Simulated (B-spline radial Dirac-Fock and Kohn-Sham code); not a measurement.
**The K-like isoelectronic sequence (19 electrons), Z = 99 to 110**

Level of theory: Dirac-Fock (average of configuration) total-energy differences with a finite nucleus, the Breit interaction including its frequency dependence, and self-energy and vacuum-polarisation corrections; a radial B-spline solver. Binding energies in eV, tabulated ground configurations ([Ar] 3d1 throughout). The model has no electron correlation.

| ion | 1s | 2s | 3s | 3p1/2 | outermost level | NIST ionisation energy |
| --- | --- | --- | --- | --- | --- | --- |
| Es⁸⁰⁺ | 145695.9 | 33865.9 | 13221.1 | 12868.6 | 10833.0 (3d) | 11010 ± 150 |
| Fm⁸¹⁺ | 149377.7 | 34809.1 | 13585.3 | 13227.0 | 11096.8 (3d) | 11280 ± 160 |
| Md⁸²⁺ | 153137.5 | 35775.1 | 13957.4 | 13593.1 | 11363.8 (3d) | 11560 ± 170 |
| No⁸³⁺ | 156975.0 | 36764.0 | 14337.4 | 13967.2 | 11634.3 (3d) | 11840 ± 190 |
| Lr⁸⁴⁺ | 160887.1 | 37775.6 | 14725.2 | 14349.4 | 11908.0 (3d) | 12120 ± 200 |
| Rf⁸⁵⁺ | 164886.3 | 38812.7 | 15121.7 | 14740.1 | 12185.1 (3d) | 12410 ± 220 |
| Db⁸⁶⁺ | 168970.2 | 39875.1 | 15526.8 | 15139.5 | 12465.5 (3d) | 12700 ± 240 |
| Sg⁸⁷⁺ | 173141.4 | 40963.8 | 15940.7 | 15548.0 | 12749.3 (3d) | 12990 ± 250 |
| Bh⁸⁸⁺ | 177402.5 | 42079.6 | 16363.8 | 15965.7 | 13036.4 (3d) | 13300 ± 300 |
| Hs⁸⁹⁺ | ? | ? | ? | ? | ? | ? |
| Mt⁹⁰⁺ | 186200.3 | 44395.7 | 17238.2 | 16830.5 | 13620.7 (3d) | 13900 ± 300 |
| Ds⁹¹⁺ | 190742.6 | 45597.9 | 17690.1 | 17278.2 | 13917.9 (3d) | 14200 ± 300 |

Q: Fill in the row of Hs⁸⁹⁺.

A: 1s 181759.9, 2s 43224.4, 3s 16796.5, 3p1/2 16393.2, outermost 13326.9 (3d), NIST 13600 ± 300 eV.

NIST's values are for the lowest levels; a dash marks a value that is missing or belongs to another shell. Their kind here: theoretical. Where a p, d or f shell is open in either ion the computed value averages over both j values and all terms, while the table refers to the lowest levels; that difference holds spin-orbit splitting (largest in heavy or highly charged ions), term energies where several electrons share open shells, and correlation, and it can reach 10 % or more.
